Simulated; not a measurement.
Q: The francium ion Fr2+, 85 electrons, occupied as [Hg] 6p4 6d1 (not the ground configuration). Calculated with a radial shooting solver on a logarithmic mesh with Libxc functionals: Dirac Kohn-Sham, RPBE, spin-unpolarised, spherical densities, point nucleus; open shells are shared between the two j in proportion to 2j + 1. Some entries of the table are withheld. Estimate them.

orbital,occ.,eigenvalue (eV),<r^2> (bohr^2),r(max) (bohr)
1s1/2,2,-101234.3,0.0003051,0.008938
2s1/2,2,-18516.07,0.004539,0.05273
2p1/2,2,-17816.50,0.003164,0.03815
2p3/2,4,-14906.43,0.004338,0.04646
3s1/2,2,(1),0.02936,0.1485
3p1/2,2,-4264.809,0.02654,0.1380
3p3/2,4,-3604.431,0.03276,0.1546
3d3/2,4,-3095.974,0.02477,0.1195
3d5/2,6,-2958.434,0.02644,0.1239
4s1/2,2,(2),0.1383,0.3321
4p1/2,2,-983.1520,(3),0.3288
4p3/2,4,-816.1124,(4),0.3617
4d3/2,4,-591.4107,0.1710,0.3509
4d5/2,6,-560.3446,0.1806,0.3606
4f5/2,6,-266.6430,0.1839,0.3122
4f7/2,8,-259.0237,0.1891,0.3166
5s1/2,2,-240.0367,0.6299,0.7050
5p1/2,2,-188.8478,0.7000,(5)
5p3/2,4,-153.0824,0.8529,(6)
5d3/2,4,-79.3340,1.170,0.8928
5d5/2,6,-74.3411,1.245,0.9185
6s1/2,2,-45.9724,3.315,1.567
6p1/2,1.33333,(7),4.286,1.743
6p3/2,2.66667,(8),5.333,1.943
6d3/2,0.4,-12.5526,11.53,2.673
6d5/2,0.6,-12.1299,12.27,2.760

A: 
(1) 3s1/2 eigenvalue (eV): -4580.950
(2) 4s1/2 eigenvalue (eV): -1122.825
(3) 4p1/2 <r^2> (bohr^2): 0.1391
(4) 4p3/2 <r^2> (bohr^2): 0.1683
(5) 5p1/2 r(max) (bohr): 0.7315
(6) 5p3/2 r(max) (bohr): 0.8045
(7) 6p1/2 eigenvalue (eV): -32.5643
(8) 6p3/2 eigenvalue (eV): -27.2909

The calculation behind this took 0.26 s of wall time on one thread (processor not recorded).
